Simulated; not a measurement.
The same path of FH + H4Sn (7 atoms, charge 0, multiplicity 1) was run twice with different band settings. Lost on the way: Sn1–H2, F6–H7. Made: Sn1–F6, H2–H7.

Method: RKS PBE0-D4/def2-SVP.

Relaxed end points:

```xyz
7
Properties=species:S:1:pos:R:3
Sn 0.212 0.000 -0.125
H 0.110 0.000 1.599
H 1.877 0.000 -0.521
H -0.533 1.410 -0.727
H -0.533 -1.410 -0.727
F -2.542 0.000 1.491
H -1.732 0.000 1.940
```

```xyz
7
Properties=species:S:1:pos:R:3
Sn -0.230 0.000 -0.805
H -0.650 0.000 3.597
H 1.316 0.000 -0.080
H -0.581 1.427 -1.673
H -0.581 -1.427 -1.673
F -1.494 0.000 0.681
H -0.922 0.000 2.883
```

Common settings: movable images 9; climbing image yes; optimiser quadratic models (default); start path through a guess of the saddle point; force threshold 0.03 eV/Å; iteration limit 60; end points relaxed.

| run | spring |
| --- | --- |
| 1 | 5.0 eV/Å² |
| 2 | 50.0 eV/Å² |

What does each run give, and how far can it be trusted?

Run 1: converged after 13 iterations, highest image 1.178 eV above the first end. A vibrational analysis at the climbing image gives 2 clearly imaginary modes (1090i, 140i cm⁻¹): a point of higher order. A lower path may pass nearby, or the ends, which weren't checked, may share the extra mode.
Run 2: converged after 10 iterations, highest image 1.178 eV above the first end. Another band between the same ends (9 images) ends at a top of the same energy, where a vibrational analysis finds 2 clearly imaginary modes.
The orbitals stay closed-shell, which can raise the energy where a bond breaks towards radicals; this wasn't checked here.

Wall-clock times: PBE0-D4/def2-SVP relaxation (2 runs, 7 atoms), 13 to 30 s each; PBE0-D4/def2-SVP vibrational analysis, 34 s; PBE0-D4/def2-SVP path search (2 runs, 7 atoms), 2.8 to 3.6 min each. They ran on one thread of Arm Neoverse V2. Launch command: `dft run input.yaml --threads 1 --pin off --max-ram 2048MiB --backend cpu --events-out ev --progress --plain --runs-dir out`. This isn't a like-for-like benchmark. The hosts were shared, and the program was a development build.
